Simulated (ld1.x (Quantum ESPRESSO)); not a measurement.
Scattering properties, PAW potential for Eu

Eu (Z = 63), PAW, made with ld1.x (Quantum ESPRESSO) 7.5 (Wu–Cohen, fully relativistic). Core [Xe], reference 4f6 5d0 6s0 6p0 (charge +3). Waves: 6s (bound, empty): rcut 1.20, rcutus 1.50 bohr; 6s channel at -0.85 Ry: rcut 1.20, rcutus 1.50 bohr; 6p (bound, empty): rcut 2.65, rcutus 3.60 bohr; 6p channel at 0.3 Ry: rcut 2.65, rcutus 3.60 bohr; 5d (bound, empty): rcut 2.15, rcutus 2.50 bohr; 5d channel at 2.85 Ry: rcut 2.15, rcutus 2.50 bohr; 4f (bound): rcut 0.70, rcutus 0.95 bohr; 4f channel at -1.6 Ry: rcut 0.70, rcutus 0.95 bohr. Local part: all-electron potential smoothed inside 3.25 bohr (lloc = -1). Core correction: a·sin(br)/r model core inside 0.50 bohr. Augmentation charge: BESSEL, radius 0.60 bohr.

Open shells are filled in proportion to 2j + 1 (rel_dist='average').

The phase is arctan(r·u′/u) with u = r·R(r), unwrapped; energies in Ry, scanned from -4 to 5 Ry. A pole is an energy at which the radial function vanishes at the test radius. The pseudo phase is shifted by a multiple of π to meet the all-electron one at the reference energy, and phase errors are pseudo minus all-electron; the curves can meet again beyond the range given. Levels narrower than the energy grid can be missing from the lists of poles.

| channel | radius (bohr) | reference energy (Ry) | poles, all-electron | poles, pseudo | unbroken range about the reference energy with phases within 0.05 rad | phase error 1 Ry above the reference energy (rad) |
| --- | --- | --- | --- | --- | --- | --- |
| s | 3.91 | -1.62 | -1.04, 2.99 | -1.04, 2.73 | below 0.7 | -0.000 |
| p1/2 | 3.91 | -1.28 | -3.95, -0.39, 3.78 | -0.39, 2.44, 4.81 | -3.9 to 1.2 | -0.000 |
| p3/2 | 3.91 | -1.22 | -3.64, -0.21, 4.06 | -0.21, 2.17, 4.85 | -3.6 to 1.2 | -0.000 |
| d3/2 | 3.91 | -1.82 | -1.71, 1.15 | -1.71, 1.21 | below -0.7 | +0.031 |
| d5/2 | 3.91 | -1.79 | -1.67, 1.20 | -1.67, 1.25 | below -0.7 | +0.028 |
| f5/2 | 3.91 | -2.46 | 0.24, 3.37 | 0.28, 4.00 | below 1.0 | +0.000 |
| f7/2 | 3.91 | -2.41 | 0.25, 3.39 | 0.29, 4.02 | below 1.0 | +0.000 |

The ghost test of this file was not conclusive. The 6s radius (1.50 bohr) lies inside the outermost node of the all-electron wave (1.59 bohr), which a nodeless pseudo-wave cannot match soundly.

Phases in the p1/2 channel:

| E (Ry) | all-electron | pseudo |
| --- | --- | --- |
| -4.00 | 1.335 | -1.738 |
| -3.52 | -1.753 | -1.759 |
| -3.04 | -1.787 | -1.790 |
| -2.56 | -1.840 | -1.842 |
| -2.08 | -1.958 | -1.960 |
| -1.60 | -2.476 | -2.478 |
| -1.12 | -4.301 | -4.302 |
| -0.64 | -4.644 | -4.644 |
| -0.16 | -4.759 | -4.760 |
| 0.32 | -4.849 | -4.849 |
| 0.80 | -4.984 | -4.988 |
| 1.28 | -5.479 | -5.607 |
| 1.76 | -7.271 | -7.486 |
| 2.24 | -7.647 | -7.781 |
| 2.72 | -7.755 | -8.005 |
| 3.20 | -7.810 | -10.589 |
| 3.68 | -7.847 | -10.878 |
| 4.16 | -7.879 | -10.945 |
| 4.64 | -7.911 | -10.984 |

The calculation behind this took 3.7 s of wall time on one thread (processor not recorded).
